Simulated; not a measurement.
Te IV, configuration [Kr] 4d9 5s2 5p1 6p1 (not the ground configuration).

Method: Dirac Kohn-Sham, PBE, spin-unpolarised, spherical densities, finite nucleus; open shells fill j = l - 1/2 first; Fermi nuclear charge, rms radius 4.7423 fm; computed with a radial shooting solver on a logarithmic mesh with Libxc functionals.

Energy parts (Ry):
total: -13584.62279
kinetic: 14366.87510
electron-nucleus: -32843.40980
Hartree: 5240.76707
exchange-correlation: -348.85516

Orbitals (lengths in bohr, moments of r in powers of bohr; <r^-3> diverges for s and p1/2):
| orbital | occ. | eigenvalue (Ry) | <r^-3> | <r> |
|---|---|---|---|---|
| 1s1/2 | 2 | -2326.317 | - | 0.02781 |
| 2s1/2 | 2 | -359.5475 | - | 0.1194 |
| 2p1/2 | 2 | -337.0939 | - | 0.1008 |
| 2p3/2 | 4 | -316.9195 | 4906 | 0.1064 |
| 3s1/2 | 2 | -74.26617 | - | 0.3218 |
| 3p1/2 | 2 | -65.03432 | - | 0.3121 |
| 3p3/2 | 4 | -61.27181 | 934.3 | 0.3235 |
| 3d3/2 | 4 | -44.99172 | 148.6 | 0.2945 |
| 3d5/2 | 6 | -44.20465 | 137.9 | 0.2981 |
| 4s1/2 | 2 | -15.33141 | - | 0.7603 |
| 4p1/2 | 2 | -12.13939 | - | 0.7948 |
| 4p3/2 | 4 | -11.41163 | 181.1 | 0.8222 |
| 4d3/2 | 4 | -6.28133 | 22.01 | 0.9359 |
| 4d5/2 | 5 | -6.16718 | 20.26 | 0.9465 |
| 5s1/2 | 2 | -3.63594 | - | 1.833 |
| 5p1/2 | 1 | -2.81414 | - | 2.052 |
| 5p3/2 | 0 | -2.70643 | 26.94 | 2.116 |
| 6p1/2 | 1 | -1.19257 | - | 4.371 |
| 6p3/2 | 0 | -1.16529 | 6.916 | 4.459 |

The highest occupied level is 6p1/2 at -16.226 eV. The configuration is held as typed, so some empty levels lie below it. Summed over all electrons, <r^2> = 50.68 bohr^2, which gives a Langevin (diamagnetic) susceptibility term of -40.1 x 10^-6 cm^3/mol. The density falls to 0.001 e/bohr^3 at r = 4.88 bohr.

The run behind this took 0.19 s of wall time on one thread (processor not recorded).
